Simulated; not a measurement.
A set of 12 reactions (ligand exchange), with CCSD(T)/CBS values in kJ/mol:

```json
{"reaction": "`O[SiH2][SiH]([SiH3])Cl` + `O[Si](O)(O)S` → `O[SiH2]S[Si](O)(O)O` + `[SiH3][SiH2]Cl`", "ΔE": "-82.5"}
{"reaction": "`O[Si@@H]1[SiH2][Si@H]1[SiH3]` + `C=C(O)F` → `C=C(F)O[SiH3]` + `O[SiH]1[SiH2][SiH2]1`", "ΔE": "-61.2"}
{"reaction": "`NB[SeH]` + `[SH][GeH3]` → `NB[S][GeH3]` + H₂Se", "ΔE": "-6.0"}
{"reaction": "`N[SiH]([AlH2])[SiH3]` + `CC(=N)O` → `C/C(O)=[N]\\[AlH2]` + `N[SiH2][SiH3]`", "ΔE": "-95.6"}
{"reaction": "`O[Si@H](Cl)C[Si@H](O)Cl` + `O[Si](O)(F)F` → `O[SiH](Cl)O[Si](O)(F)F` + `C[SiH](O)Cl`", "ΔE": "-113.0"}
{"reaction": "`CC(C)[NH][AlH][F]` + H–F → `[F][AlH][F]` + `CC(C)N`", "ΔE": "-90.7"}
{"reaction": "`C[S][Al]([OH])[SiH3]` + CH₃OH → `C[O][Al]([OH])[SiH3]` + CH₃SH", "ΔE": "-25.8"}
{"reaction": "`CC(C)[Si](Cl)(Cl)Cl` + CH₃NH₂ → `CN[Si](Cl)(Cl)Cl` + `CCC`", "ΔE": "-62.3"}
{"reaction": "`[F][SnH]([SH])[Cl]` + HCl → `[F][SnH]([Cl])[Cl]` + H₂S", "ΔE": "-21.0"}
{"reaction": "`OB(O)c1ccsc1` + `O=C/C=C\\O` → `O[B-]1(O)OC=CC=[O+]1` + `c1ccsc1`", "ΔE": "-61.6"}
{"reaction": "`OB(O)c1ccsc1` + `CC[TeH]` → `CC[Te]B(O)O` + `c1ccsc1`", "ΔE": "-17.5"}
{"reaction": "`N[SiH]([AlH2])[SiH3]` + `[NH2][GeH3]` → `[SiH3][NH][GeH3]` + `N[SiH2][AlH2]`", "ΔE": "-56.0"}
```

Computed with an electronic-structure code on PBE0-D4/def2-TZVP structures; ΔE is electronic, products minus reactants. CBS: MP2 limit from def2 TZ/QZ plus the TZ coupled-cluster correction, frozen cores. This one scheme is used for every species. Double bonds are as drawn, so ΔE can hold a change between cis and trans. Functionals use def2-TZVPP. B3LYP here is the variant with VWN-RPA as its local correlation; programs differ in this. def2 core potentials past Kr. For Ge, Se, Sn, Te outer-core shells are correlated without core-valence functions, which leaves a few kJ/mol of doubt a bond. Scalar relativity is left out up to krypton. Each species was taken in one conformer, which may not be the lowest.

Q: Give the mean, mean absolute and largest difference (level minus CCSD(T)/CBS, kJ/mol) for: PBE-D4, r2SCAN-D4, PBE0-D4, B3LYP-D4, ωB97X-V, ωB97M-V, PBE, PBE0, HF/def2-TZVPP, SCS-MP2/def2-TZVPP, CCSD(T)/def2-TZVPP, MP2/def2-QZVPP, SCS-MP2/def2-QZVPP, HF/CBS(def2). (Estimate.)

A: the program gave:
```
             level   mean  mean absolute  largest
            PBE-D4    9.7           10.0     24.8
         r2SCAN-D4    0.7            2.6     10.5
           PBE0-D4    6.3            6.5     17.4
          B3LYP-D4   -0.9            3.3     -6.1
           ωB97X-V   -1.3            2.2     -4.9
           ωB97M-V   -2.4            3.3     -6.8
               PBE    8.7            8.9     24.2
              PBE0    5.2            5.8     15.3
     HF/def2-TZVPP  -12.8           15.8    -29.1
SCS-MP2/def2-TZVPP   -4.6            5.0    -12.2
CCSD(T)/def2-TZVPP   -0.3            1.4     -3.7
    MP2/def2-QZVPP   -2.8            3.7    -11.7
SCS-MP2/def2-QZVPP   -4.7            5.1    -12.0
      HF/CBS(def2)  -13.9           17.0    -30.8
```

The largest T1 diagnostic in the set is 0.018, for `O=C/C=C\O` (customary mark 0.02).

CCSD(T)/CBS is a level of theory with its own doubt, and the functionals carry their triple-zeta basis error, so these figures describe this set and don't rank the functionals.

Wall times of runs on species here (2 to 15 atoms): PBE-D4/def2-TZVPP single point (45 runs), 0.2 to 15 s each on 2 to 8 threads, plus one NVIDIA H100 GPU for 7 of the runs; B3LYP-D4/def2-TZVPP single point (45 runs), 0.25 to 32 s each on 2 to 8 threads, plus one NVIDIA H100 GPU for 7 of the runs; B97M-V/def2-TZVPP single point (33 runs), 0.45 to 20 s each on 2 to 8 threads, plus one NVIDIA H100 GPU for one of the runs; CCSD(T)/def2-QZVPP single point (8 runs), 0.75 to 87 s each on 2 to 4 threads, plus one NVIDIA H100 GPU for 2 of the runs; PBE0-D4/def2-TZVP relaxation (45 runs), 0.6 s to 1.8 min each on 2 to 8 threads, plus one NVIDIA H100 GPU for 8 of the runs; PBE0-D4/def2-TZVP vibrational analysis (32 runs), 1.2 s to 3.5 min each on 2 to 8 threads, plus one NVIDIA H100 GPU for 2 of the runs. They ran on various AMD EPYC, Arm Neoverse and Intel Xeon processors (where recorded). Some hosts and some GPUs were shared with other jobs. The program was a development build.
